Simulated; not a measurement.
Reactions of C2H3AlO, SMILES `C#[C][AlH][OH]`.

Calculated with an electronic-structure code (gas phase, PBE0-D4/def2-TZVP geometries, no zero-point term in ΔE). CBS: MP2 limit from def2 TZ/QZ plus the TZ coupled-cluster correction, frozen cores. This one scheme is used for every species. Functionals use def2-TZVPP. B3LYP here is the variant with VWN-RPA as its local correlation; programs differ in this. For Ge, Ti outer-core shells are correlated without core-valence functions, which leaves a few kJ/mol of doubt a bond. Scalar relativity is left out up to krypton. Each species was taken in one conformer, which may not be the lowest. Close contacts that the SMILES don't draw, and that count in the energies: Al···S 2.63 Å in `C[SiH](S)[AlH][OH]`; F···Al 2.04 Å in `[OH][AlH][S]BF`.

```csv
reaction,CCSD(T)/CBS(def2) (kcal/mol)
`C#[C][AlH][OH]` + `C=C=N` → `C#CN=C=C` + `[OH][AlH2]`,32.5
`C#[C][AlH][OH]` + `OCCN[SiH3]` → `[OH][AlH][CH2]N[SiH3]` + `C#CCO`,19.5
`C#[C][AlH][OH]` + `CS[SiH](C)S` → `C[SiH](S)[AlH][OH]` + `C#CSC`,?
`C#[C][AlH][OH]` + `FBS` → `[OH][AlH][S]BF` + acetylene,-15.3
`C#[C][AlH][OH]` + H₂O → `[OH][AlH][OH]` + acetylene,-17.2
`C#[C][AlH][OH]` + HCl → `[OH][AlH][Cl]` + acetylene,?
`C#[C][AlH][OH]` + `OCF` → `[OH][AlH][O]CF` + acetylene,-18.6
`C#[C][AlH][OH]` + `[NH2][Ti]([F])([F])[F]` → `C#[C][AlH][F]` + `[NH2][Ti]([OH])([F])[F]`,-2.0
`C#[C][AlH][OH]` + `[SiH3][SiH2]Cl` → `C#C[SiH]([SiH3])Cl` + `[OH][AlH2]`,?
`C#[C][AlH][OH]` + `C=C[CH2][GeH3]` → `C#[C][AlH][GeH3]` + `C=CCO`,45.6
```

(1) Fill in the missing values. (Best estimate.)

Largest T1 diagnostic: 0.024, for `[NH2][Ti]([OH])([F])[F]`.

## Answers

(1) The program gave: `C#[C][AlH][OH]` + `CS[SiH](C)S` → `C[SiH](S)[AlH][OH]` + `C#CSC`: +41.1 kcal/mol; `C#[C][AlH][OH]` + HCl → `[OH][AlH][Cl]` + acetylene: -24.9 kcal/mol; `C#[C][AlH][OH]` + `[SiH3][SiH2]Cl` → `C#C[SiH]([SiH3])Cl` + `[OH][AlH2]`: +7.1 kcal/mol.

Wall-clock times of runs on species here (2 to 14 atoms): PBE0-D4/def2-TZVPP single point (27 runs), 0.2 to 4.8 s each; PBE0-D4/def2-TZVP relaxation (27 runs), 0.65 to 68 s each; CCSD(T)/def2-TZVPP single point (27 runs), 0.25 s to 5.7 min each; PBE0-D4/def2-TZVP vibrational analysis (24 runs), 0.8 s to 4 min each. They ran on 2 to 4 threads of various Arm Neoverse and Intel Xeon processors (where recorded). Some hosts were shared, so the times are rough. The program was a development build.
